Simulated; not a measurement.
The same redistribution along the group Ti, Zr, Hf.

Computed with an electronic-structure code on PBE0-D4/def2-TZVP structures; ΔE is electronic, products minus reactants. CCSD(T)/CBS adds triple-zeta CCSD(T) − MP2 to the extrapolated MP2 energy (def2 sets, frozen cores). def2 core potentials past Kr. For Br, Hf, Ti, Zr outer-core shells are correlated without core-valence functions, which leaves a few kJ/mol of doubt a bond. Scalar relativity is left out up to krypton.

| reaction | MP2/CBS(def2) (kJ/mol) |
| --- | --- |
| `[Cl][Ti]([Cl])([Cl])[Br]` + `[Cl][Zn][Br]` → `[Cl][Ti]([Cl])([Cl])[Cl]` + `[Br][Zn][Br]` | -7 |
| `[Cl][Zr]([Cl])([Cl])[Br]` + `[Cl][Zn][Br]` → `[Cl][Zr]([Cl])([Cl])[Cl]` + `[Br][Zn][Br]` | -12 |
| `[Cl][Hf]([Cl])([Cl])[Br]` + `[Cl][Zn][Br]` → `[Cl][Hf]([Cl])([Cl])[Cl]` + `[Br][Zn][Br]` | -14 |

(1) Give the CCSD(T)/CBS values in the same order. (Best estimate.)

Largest T1 diagnostic: 0.025, for `[Cl][Ti]([Cl])([Cl])[Cl]`.

Answers

(1) The program gave: -12, -14, -16 kJ/mol.

Wall-clock times of runs on species here: PBE0-D4/def2-TZVP vibrational analysis (8 runs), 22 s to 2.5 min each. They ran on 2 to 4 threads of various Arm Neoverse and Intel Xeon processors (where recorded). Some shared hosts; development build.
